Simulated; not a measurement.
Z-matrix (Å, degrees):
```
C
F 1 1.392
B 1 1.565 2 113.9
B 1 1.542 2 114.7 3 130.9
H 1 1.112 2 108.2 3 -113.6
C 3 1.554 1 122.6 2 -169.9
H 3 1.198 1 117.0 2 10.5
H 4 1.193 1 120.6 2 -7.5
H 4 1.195 1 118.7 2 173.0
H 6 1.091 3 115.8 1 6.5
H 6 1.095 3 110.4 1 131.3
H 6 1.099 3 108.1 1 -114.7
```

Charge 0, multiplicity 1.

Q: List the PBE/def2-TZVPP orbital energies in eV. (Estimate.)

A: Computed: Occupied: -659.40, -270.39, -268.60, -177.33, -177.29, -29.46, -18.03, -17.05, -12.73, -12.30, -12.06, -10.50, -10.10, -10.00, -9.40, -8.40, -8.07, -7.81, -7.00. Lowest empty: -2.77, -1.81, 0.31, 0.68, 1.37, 1.66, 1.93, 1.99.
